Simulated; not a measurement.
Species: Lr. Configuration: [Rn] 5f14 7s2 7p1.

All-electron calculation, scalar-relativistic Kohn-Sham, PBE, spin-unpolarised, spherical densities, finite nucleus; Fermi nuclear charge, rms radius 5.95 fm (estimated from 0.836 A^(1/3) + 0.57 fm). Program: a radial shooting solver on a logarithmic mesh with Libxc functionals.

Energy parts (eV):
| part | energy |
|---|---|
| total | -1020208.73 |
| kinetic | 1268168.67 |
| electron-nucleus | -2645572.44 |
| Hartree | 373029.58 |
| exchange-correlation | -15834.54 |

Orbitals (lengths in bohr, moments of r in powers of bohr):
[
 {"orbital": "1s", "occ.": "2", "eigenvalue (eV)": "-153750.3", "<r>": "0.01143"},
 {"orbital": "2s", "occ.": "2", "eigenvalue (eV)": "-30086.28", "<r>": "0.04790"},
 {"orbital": "2p", "occ.": "6", "eigenvalue (eV)": "-23832.54", "<r>": "0.04633"},
 {"orbital": "3s", "occ.": "2", "eigenvalue (eV)": "-7861.712", "<r>": "0.1241"},
 {"orbital": "3p", "occ.": "6", "eigenvalue (eV)": "-6168.413", "<r>": "0.1312"},
 {"orbital": "3d", "occ.": "10", "eigenvalue (eV)": "-4950.092", "<r>": "0.1201"},
 {"orbital": "4s", "occ.": "2", "eigenvalue (eV)": "-2130.608", "<r>": "0.2658"},
 {"orbital": "4p", "occ.": "6", "eigenvalue (eV)": "-1580.279", "<r>": "0.2917"},
 {"orbital": "4d", "occ.": "10", "eigenvalue (eV)": "-1115.870", "<r>": "0.3012"},
 {"orbital": "4f", "occ.": "14", "eigenvalue (eV)": "-655.4117", "<r>": "0.2897"},
 {"orbital": "5s", "occ.": "2", "eigenvalue (eV)": "-500.0684", "<r>": "0.5354"},
 {"orbital": "5p", "occ.": "6", "eigenvalue (eV)": "-322.0036", "<r>": "0.6104"},
 {"orbital": "5d", "occ.": "10", "eigenvalue (eV)": "-160.6904", "<r>": "0.7020"},
 {"orbital": "5f", "occ.": "14", "eigenvalue (eV)": "-14.3804", "<r>": "0.9896"},
 {"orbital": "6s", "occ.": "2", "eigenvalue (eV)": "-73.2699", "<r>": "1.173"},
 {"orbital": "6p", "occ.": "6", "eigenvalue (eV)": "-32.3922", "<r>": "1.502"},
 {"orbital": "7s", "occ.": "2", "eigenvalue (eV)": "-6.5440", "<r>": "3.336"},
 {"orbital": "7p", "occ.": "1", "eigenvalue (eV)": "-1.9046", "<r>": "5.212"}
]

The highest occupied level is 7p at -1.905 eV. Summed over all electrons, <r^2> = 103.8 bohr^2, which gives a Langevin (diamagnetic) susceptibility term of -82.2 x 10^-6 cm^3/mol.

Timing: the run behind this took 0.19 s (wall time) on one thread (processor not recorded).
